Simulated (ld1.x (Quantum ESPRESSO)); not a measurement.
## Building the TM potential for radon (PBE, scalar-relativistic).

ld1.x (Quantum ESPRESSO) 7.5 input, shortened:

```
&input
   title='Rn', zed=86., rel=1, dft='PBE', iswitch=3,
   config='[Rn] 6d-2'
 /
 &inputp
   pseudotype=2, tm=.true., lloc=-1, rcloc=1.45,
   nlcc=.true., rcore=1.10
 /
3
6S  1  0   2.00   0.00  1.75  1.75  0.0
6P  2  1   6.00   0.00  2.00  2.00  0.0
6D  3  2  -2.00   0.45  2.15  2.15  0.0
 &test
   configts(1)='6s2 6p6'
 /
```

Poles of the logarithmic derivatives, all-electron (AE) and pseudo (PS). s: poles at -0.3 (AE) and -0.3 (PS) Ry. p: poles at 2.0 (AE) and -3.4, 1.9 (PS) Ry. d: poles at -3.3 (AE) and no energy (PS) Ry. Test radius 2.34 bohr.

* Cutoffs needed: 35 Ry and 60 Ry (the cutoffs (Ry, on a coarse ladder) from which the occupation-weighted sum of valence levels, in a spherical-Bessel basis at the reference potential, stays within 10 and 1 mRy of its value at 400 Ry)
* Ghost test: ghost states, extra bound levels that the all-electron valence spectrum of the same l lacks: s at -167.5 eV, p at -46.4 eV; a true bound ghost makes a file unfit for plane-wave use (spherical-Bessel basis up to 400 Ry, 20 bohr box)
* Configuration tests: 1 of 6 tests not solved or not reliable; not counted: 6s2 6p2 (solver errors, printed error -17.5 eV)

Run time: the run behind this needed 1.5 s of wall time on one thread (processor not recorded).
